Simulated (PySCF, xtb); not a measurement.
Al(H)(OH)2(OH2) (AlH5O3), SMILES O.[OH][AlH][OH] (of its parts, which are bonded in the computed structure), neutral, multiplicity 1. The values are those of a single conformer.

Harmonic wavenumbers (cm⁻¹) from xtb with GFN2-xTB at its own minimum, in rising order: 83, 128, 162, 200, 256, 314, 341, 373, 396, 410, 420, 569, 660, 741, 910, 1427, 1968, 3517, 3582, 3808, 3816.

Q: What does PySCF 2.14.0 with B3LYP-D3(BJ)/def2-SVP give at its own minimum? (An estimate is asked for; the answer gives what the named calculation found.)

A: 53, 136, 198, 248, 264, 395, 436, 535, 563, 645, 687, 689, 743, 749, 890, 1591, 1938, 3664, 3748, 3942, 3943. Paired by order, the mean absolute difference is 102 cm⁻¹ and the zero-point energies are 34.4 and 37.3 kcal/mol.
